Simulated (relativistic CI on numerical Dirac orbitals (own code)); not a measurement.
# Electric-dipole transitions in Lr66+

These numbers are calculated, not measured: Dirac-Coulomb-Breit CI, orbitals from a KLI potential per configuration, model QED (radiative potential, 1s self-energy scaled to tabulated hydrogen-like ionisation energies), unscaled Slater integrals (own radial code, finite nucleus).

Configurations in the expansion (outside the closed core [Ar] 3d10): 4s2 4p6 4d, 4s2 4p6 4f, 4s2 4p5 4d2, 4s2 4p5 4d 4f, 4s 4p6 4d2, 4s 4p6 4d 4f, 4s2 4p6 5s, 4s2 4p6 5p, 4p6 4d3, 4p5 4d4, 4p5 4d3 4f, 4s 4p6 4f2, 4s 4p5 4f3, 4p6 4f3. Double excitations out of closed p, d and f shells are left out; levels of such configurations are missing from the list, as are those of other unlisted configurations, and high levels can miss mixing partners.

| λ vac (Å) | Lower | Upper | A (s⁻¹) | log gf | S velocity/length |
| --- | --- | --- | --- | --- | --- |
| 14.233 | 4s2 4p6 4d 2D_3/2 [1] | 4s2 4p5 4d2 2D°_3/2 [107] | 3.27e+13 | 0.60 | 0.86 |
| 14.312 | 4s2 4p6 4d 2D_5/2 [2] | 4s2 4p5 4d2 2P°_3/2 [118] | 2.09e+13 | 0.41 | 0.91 |
| 14.336 | 4s2 4p6 4f 2F°_7/2 [24] | 4s2 4p5 4d 4f 2G_9/2 [154] | 1.59e+13 | 0.69 | 0.88 |
| 14.356 | 4s2 4p6 4d 2D_5/2 [2] | 4s2 4p5 4d2 2F°_7/2 [117] | 2.09e+13 | 0.71 | 0.88 |
| 14.369 | 4s2 4p6 4f 2F°_7/2 [24] | 4s2 4p5 4d 4f 2F_7/2 [153] | 1.74e+13 | 0.63 | 0.85 |
| 14.406 | 4s2 4p6 4d 2D_5/2 [2] | 4s2 4p5 4d2 2D°_5/2 [116] | 2.16e+13 | 0.61 | 0.86 |
| 14.876 | 4s2 4p6 4d 2D_3/2 [1] | 4s2 4p5 4d2 4G°_5/2 [87] | 5.51e+12 | 0.04 | 0.87 |
| 15.891 | 4s2 4p5 4d2 2H°_11/2 [13] | 4s 4p6 4d2 2G_9/2 [130] | 1.19e+13 | 0.65 | 1.01 |
| 15.902 | 4s2 4p5 4d2 2G°_7/2 [6] | 4s 4p6 4d2 4F_5/2 [121] | 1.37e+13 | 0.49 | 0.98 |
| 15.972 | 4s2 4p5 4d2 4G°_9/2 [9] | 4s 4p6 4d2 4F_7/2 [127] | 1.19e+13 | 0.56 | 1.00 |
| 15.984 | 4s2 4p5 4d2 4G°_11/2 [25] | 4s 4p6 4d2 4F_9/2 [136] | 1.17e+13 | 0.65 | 1.01 |
| 27.638 | 4s2 4p6 4d 2D_3/2 [1] | 4s2 4p6 4f 2F°_5/2 [23] | 5.73e+12 | 0.60 | 0.86 |
| 28.383 | 4s2 4p5 4d2 4F°_5/2 [5] | 4s2 4p5 4d 4f 4G_7/2 [45] | 2.02e+12 | 0.29 | 0.93 |
| 28.602 | 4s2 4p5 4d2 2G°_7/2 [6] | 4s2 4p5 4d 4f 2H_9/2 [44] | 2.56e+12 | 0.50 | 0.99 |
| 28.962 | 4s2 4p5 4d2 2H°_11/2 [13] | 4s2 4p5 4d 4f 2I_13/2 [73] | 2.16e+12 | 0.58 | 0.95 |
| 29.512 | 4s2 4p6 4d 2D_5/2 [2] | 4s2 4p5 4d2 2D°_5/2 [33] | 4.87e+12 | 0.58 | 0.74 |
| 29.742 | 4s2 4p6 4d 2D_5/2 [2] | 4s2 4p5 4d2 2P°_3/2 [32] | 3.60e+12 | 0.28 | 0.82 |
| 30.096 | 4s2 4p6 4d 2D_3/2 [1] | 4s2 4p5 4d2 2D°_3/2 [21] | 3.47e+12 | 0.28 | 0.74 |
| 30.657 | 4s2 4p6 4d 2D_5/2 [2] | 4s2 4p5 4d2 2F°_7/2 [31] | 2.50e+12 | 0.45 | 0.80 |
| 31.287 | 4s2 4p6 4f 2F°_5/2 [23] | 4s2 4p5 4d 4f 2G_7/2 [95] | 4.32e+12 | 0.71 | 0.88 |

Terms are leading LS components. Brackets give the number of a level in order of energy, since labels repeat. The list gives strong lines, with weight on those to low levels, among the lowest 200 of 2140 levels, so that lines to higher ones, which can be the strongest, are missing. Levels whose partners in the same complex of configurations lie outside the list can be far off, and so can their lines. Rates are taken at the computed energies, electric ones in the length gauge. A velocity-to-length ratio far from 1 marks an uncertain rate.

At this charge energies of transitions that change n are usually good to better than 1 %, and those within a shell (Δn = 0) to a few per cent.

LS names give the leading component of a level, which can be under half, so a name can repeat, a term be missing and a line seem to break the LS rules.

The run behind this needed 1.5 s of wall time on one thread of Arm Neoverse V2. The host was shared with other jobs, which can slow a run.
